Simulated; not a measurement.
Species: K I. Configuration: [Ar] 4s1.

Calculated with a radial shooting solver on a logarithmic mesh with Libxc functionals: non-relativistic Kohn-Sham, LDA (Slater exchange, Perdew-Wang correlation), spin-polarised, spherical densities, point nucleus; open shells are filled with parallel spins first.

Energy parts (Ry):
part                       energy
total                 -1196.39836
kinetic                1194.35493
electron-nucleus      -2842.31543
Hartree                 514.86394
exchange-correlation    -63.30179

Orbitals (lengths in bohr, moments of r in powers of bohr):
\begin{tabular}{lrrrrr}
orbital & occ. & eigenvalue (Ry) & <r> & <r^4> & <1/r> \\ \hline
1s up & 1 & -256.8242 & 0.08174 & 0.0002066 & 18.50 \\
1s down & 1 & -256.8230 & 0.08174 & 0.0002066 & 18.50 \\
2s up & 1 & -25.67209 & 0.3914 & 0.05873 & 3.753 \\
2s down & 1 & -25.67086 & 0.3914 & 0.05872 & 3.753 \\
2p up & 3 & -20.56174 & 0.3520 & 0.04953 & 3.685 \\
2p down & 3 & -20.56061 & 0.3520 & 0.04952 & 3.685 \\
3s up & 1 & -2.55934 & 1.278 & 6.012 & 1.094 \\
3s down & 1 & -2.55603 & 1.276 & 5.957 & 1.095 \\
3p up & 3 & -1.38412 & 1.442 & 11.50 & 0.9549 \\
3p down & 3 & -1.37890 & 1.436 & 11.15 & 0.9576 \\
4s up & 1 & -0.19229 & 4.841 & 1201 & 0.2647 \\
4s down & 0 & -0.14579 & 5.047 & 1544 & 0.2571 \\
4p up & 0 & -0.07154 & 6.632 & 4429 & 0.1905 \\
4p down & 0 & -0.03860 & 7.681 & 8996 & 0.1657 \\
\end{tabular}

The highest occupied level is 4s up at -2.616 eV. The density falls to 0.001 e/bohr^3 at r = 4.45 bohr. The spin density at the nucleus is 1.167 e/bohr^3 (1s 0.013, 2s -0.001, 3s -0.021, 4s 1.176), a Fermi contact field of 61.2 T. For comparison, the ionisation energy in NIST's Atomic Spectra Database is 4.341 eV (measured). In exact Kohn-Sham theory the highest level is minus the ionisation energy, but local and semilocal functionals leave it too shallow, through self-interaction and a potential that decays too fast; potentials with the right tail come closer.

The run behind this took 0.17 s of wall time on one thread (processor not recorded).
